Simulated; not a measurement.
Db3+, 102 electrons, occupied as [Rn] 5f14 6d2. Method: Dirac Kohn-Sham, PBEsol, spin-unpolarised, spherical densities, point nucleus; open shells fill j = l - 1/2 first; computed with a radial shooting solver on a logarithmic mesh with Libxc functionals.

Normalised radial functions P(r) = r R(r) (large component), r in bohr:

```
   r/bohr * 5d5/2, o 5f7/2, + 6d3/2 (the largest magnitude, 1.36, reaches the edge; | marks zero, & curves that meet)
0.0004772                             &
0.0006468                             &
0.0008766                             &
 0.001188                             &
  0.00161                             &
 0.002182                             &
 0.002957                             &
 0.004008                             &
 0.005432                             &
 0.007361                             &
 0.009977                             &
  0.01352                             &*
  0.01832                             o+*
  0.02483                             o+ *
  0.03366                             o +  *
  0.04562                             |o +    *
  0.06232                             | o+       *
  0.08446                             |  + o     *
   0.1145                             |+   *  o
   0.1551                       *   + |           o
   0.2102             *          +    |           o
   0.2849                 *        +  |     o
   0.3862                        o    |  +  *
   0.5233            o                |      +                 *
   0.7093      o                      |  +                       *
   0.9613         o             +     |                *
    1.303               +o            |     *
    1.766             +        o      |*
    2.393                 +         o *
    3.243                      +     o*
    4.395                           + &
    5.957                             &
```

5d5/2: eigenvalue -198.64 eV, 2 radial nodes at r = 0.133, 0.352 bohr, <r> = 0.687 bohr, 90 % of the charge inside 0.996 bohr. 5f7/2: eigenvalue -48.113 eV, 1 radial node at r = 0.341 bohr, <r> = 0.912 bohr, 90 % of the charge inside 1.42 bohr. 6d3/2: eigenvalue -28.022 eV, 3 radial nodes at r = 0.126, 0.328, 0.799 bohr, <r> = 2.01 bohr, 90 % of the charge inside 2.99 bohr.

The run behind this took 0.24 s of wall time on one thread (processor not recorded).
